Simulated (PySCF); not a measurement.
PySCF input:

```python
from pyscf import gto, scf, dft

mol = gto.M(
    atom='''
    Cl    1.97290894    0.33833421   -0.18356225
    C     0.46844991    0.60372505    0.56218292
    Br   -1.05216201   -0.29305198   -0.05305039
    H     0.47551913    0.88278748    1.60422410
    ''',
    basis='def2-tzvpd',
    charge=0,
    spin=1,
    verbose=4,
)

mf = dft.UKS(mol, xc='mn15').density_fit(auxbasis='def2-universal-jkfit')
mf.grids.level = 4
mf.conv_tol = 1e-9
mf.max_cycle = 100
mf.max_memory = 1500
mf.kernel()
if not mf.converged:
    mf = mf.newton()
    mf.kernel(mf.make_rdm1())
for _ in range(2):
    mo, _, stable, _ = mf.stability(return_status=True)
    if stable:
        break
    mf.kernel(mf.make_rdm1(mo, mf.mo_occ))
mf.analyze()
```

Q: Predict the final energy.

A: -3073.21133 Eh (MN15/def2-TZVPD).

It need not be the lowest isomer of its formula.
